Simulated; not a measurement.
Results of a calculation; reference values are marked as such.
Po, 84 electrons, occupied as [Hg] 6p4. Code: a radial shooting solver on a logarithmic mesh with Libxc functionals. Model: scalar-relativistic Kohn-Sham, AM05, spin-polarised, spherical densities, point nucleus; open shells are filled with parallel spins first (spin-orbit coupling, left out, can overturn this in heavy ions).

Normalised radial functions P(r) = r R(r), r in bohr:

| r | 5d down | 6s up |
|---|---|---|
| 0.001286 | 0.0000 | 0.0461 |
| 0.001497 | 0.0000 | 0.0509 |
| 0.001757 | 0.0001 | 0.0562 |
| 0.002045 | 0.0001 | 0.0614 |
| 0.002381 | 0.0001 | 0.0668 |
| 0.002772 | 0.0002 | 0.0722 |
| 0.003227 | 0.0003 | 0.0775 |
| 0.003787 | 0.0005 | 0.0825 |
| 0.004409 | 0.0007 | 0.0866 |
| 0.005132 | 0.0010 | 0.0895 |
| 0.005975 | 0.0016 | 0.0909 |
| 0.007011 | 0.0024 | 0.0900 |
| 0.008162 | 0.0036 | 0.0862 |
| 0.009502 | 0.0053 | 0.0791 |
| 0.01106 | 0.0078 | 0.0678 |
| 0.01288 | 0.0114 | 0.0519 |
| 0.01511 | 0.0170 | 0.0298 |
| 0.01759 | 0.0245 | 0.0039 |
| 0.02048 | 0.0351 | -0.0259 |
| 0.02384 | 0.0496 | -0.0580 |
| 0.02798 | 0.0704 | -0.0913 |
| 0.03257 | 0.0964 | -0.1182 |
| 0.03792 | 0.1295 | -0.1354 |
| 0.04415 | 0.1699 | -0.1377 |
| 0.05139 | 0.2167 | -0.1203 |
| 0.06031 | 0.2700 | -0.0778 |
| 0.07021 | 0.3188 | -0.0163 |
| 0.08174 | 0.3573 | 0.0580 |
| 0.09516 | 0.3742 | 0.1310 |
| 0.1117 | 0.3547 | 0.1852 |
| 0.13 | 0.2886 | 0.1943 |
| 0.1513 | 0.1705 | 0.1488 |
| 0.1762 | 0.0053 | 0.0498 |
| 0.2051 | -0.1871 | -0.0814 |
| 0.2407 | -0.3808 | -0.2105 |
| 0.2802 | -0.5100 | -0.2756 |
| 0.3262 | -0.5429 | -0.2479 |
| 0.3798 | -0.4532 | -0.1213 |
| 0.4457 | -0.2277 | 0.0834 |
| 0.5188 | 0.0781 | 0.2797 |
| 0.604 | 0.4172 | 0.4038 |
| 0.7031 | 0.7252 | 0.4018 |
| 0.8186 | 0.9457 | 0.2591 |
| 0.9606 | 1.0476 | -0.0083 |
| 1.118 | 1.0194 | -0.3056 |
| 1.302 | 0.8955 | -0.5712 |
| 1.516 | 0.7164 | -0.7498 |
| 1.779 | 0.5140 | -0.8170 |
| 2.07 | 0.3418 | -0.7732 |
| 2.41 | 0.2068 | -0.6536 |
| 2.806 | 0.1131 | -0.4964 |
| 3.267 | 0.0554 | -0.3385 |
| 3.834 | 0.0228 | -0.1999 |
| 4.463 | 0.0085 | -0.1068 |
| 5.195 | 0.0027 | -0.0498 |
| 6.048 | 0.0007 | -0.0200 |
| 7.098 | 0.0001 | -0.0064 |
| 8.263 | 0.0000 | -0.0018 |
| 9.619 | 0.0000 | -0.0004 |

5d down: eigenvalue -33.013 eV, 2 radial nodes at r = 0.177, 0.500 bohr, <r> = 1.17 bohr, 90 % of the charge inside 1.75 bohr. 6s up: eigenvalue -17.368 eV, 5 radial nodes at r = 0.0180, 0.0727, 0.187, 0.419, 0.956 bohr, <r> = 2.06 bohr, 90 % of the charge inside 3.00 bohr.

Timing: the calculation behind this took 0.28 s of wall time on one thread (processor not recorded).
